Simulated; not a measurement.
Program: an electronic-structure code.

A structure relaxed at PBE0-D4/def2-TZVP, charge 0, multiplicity 1:

| atom | x (Å) | y (Å) | z (Å) |
| --- | --- | --- | --- |
| C1 | 1.360 | 1.070 | 0.939 |
| Zn2 | 0.045 | -0.029 | 0.033 |
| C3 | -1.308 | -1.119 | -0.899 |
| F4 | -2.203 | -0.271 | -1.572 |
| H5 | 1.179 | 2.131 | 0.748 |
| H6 | 2.371 | 0.835 | 0.596 |
| H7 | 1.326 | 0.913 | 2.020 |
| H8 | -1.899 | -1.739 | -0.217 |
| H9 | -0.872 | -1.790 | -1.648 |

Question: Give its formula and SMILES.

Answer: C2H5FZn, `[CH3][Zn][CH2]F`.

Question: Point group (tolerance 0.08 Å, 0.16 Å for H)?

Answer: Cs.

Question: Summarise the bond lengths by kind.

Answer: 2 × C–Zn 1.939 to 1.972 Å; 5 × C–H 1.093 to 1.095 Å; 1 × C–F 1.404 Å.

Wall time of a run on this molecule (9 atoms): PBE0-D4/def2-TZVP relaxation, 12 s. It ran on 4 threads of Intel Xeon 6975P-C. The host was shared with other jobs. The program was a development build.
